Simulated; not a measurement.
Values are calculated unless marked as measured or tabulated.
Pa34+, 57 electrons, occupied as [Kr] 4d10 4f11.

Level of theory: Dirac Kohn-Sham, PBE, spin-unpolarised, spherical densities, point nucleus; open shells are shared between the two j in proportion to 2j + 1 (a radial shooting solver on a logarithmic mesh with Libxc functionals).

Energy parts (eV):
| part | energy |
|---|---|
| total | -727006.48 |
| kinetic | 889610.03 |
| electron-nucleus | -1809120.49 |
| Hartree | 204063.76 |
| exchange-correlation | -11559.78 |

Orbitals (lengths in bohr, moments of r in powers of bohr):
orbital,occ.,eigenvalue (eV),<1/r>,<r^4>,<r>,small-component weight
1s1/2,2,-113940.5,120.7,2.070e-07,0.01386,1.24e-01
2s1/2,2,-22106.81,30.42,0.00002823,0.05742,2.93e-02
2p1/2,2,-21348.02,30.31,0.00001622,0.04658,2.94e-02
2p3/2,4,-17717.11,22.51,0.00003010,0.05667,2.49e-02
3s1/2,2,-6379.102,11.10,0.0009963,0.1492,1.01e-02
3p1/2,2,-6036.415,10.99,0.0008465,0.1402,1.00e-02
3p3/2,4,-5197.921,8.932,0.001324,0.1583,8.72e-03
3d3/2,4,-4657.235,8.833,0.0008375,0.1365,8.61e-03
3d5/2,6,-4485.794,8.414,0.0009522,0.1418,8.28e-03
4s1/2,2,-2380.577,4.855,0.01879,0.3193,3.79e-03
4p1/2,2,-2226.362,4.749,0.01891,0.3169,3.69e-03
4p3/2,4,-1996.716,4.052,0.02753,0.3496,3.23e-03
4d3/2,4,-1751.717,3.895,0.02740,0.3430,3.04e-03
4d5/2,6,-1707.802,3.752,0.03026,0.3523,2.93e-03
4f5/2,4.71429,-1390.476,3.530,0.02667,0.3319,2.62e-03
4f7/2,6.28571,-1378.340,3.478,0.02785,0.3361,2.58e-03

The highest occupied level is 4f7/2 at -1378.3 eV. The density falls to 0.001 e/bohr^3 at r = 1.08 bohr. For comparison, the ionisation energy in NIST's Atomic Spectra Database is 1370 eV (theoretical). In exact Kohn-Sham theory the highest level is minus the ionisation energy, but local and semilocal functionals leave it too shallow, through self-interaction and a potential that decays too fast; potentials with the right tail come closer.

Beside tabulated values, note that spin-unpolarised runs miss the spin-polarisation part of the exchange energy of open shells.

Cost: the run behind this took 0.14 s of wall time on one thread (processor not recorded).
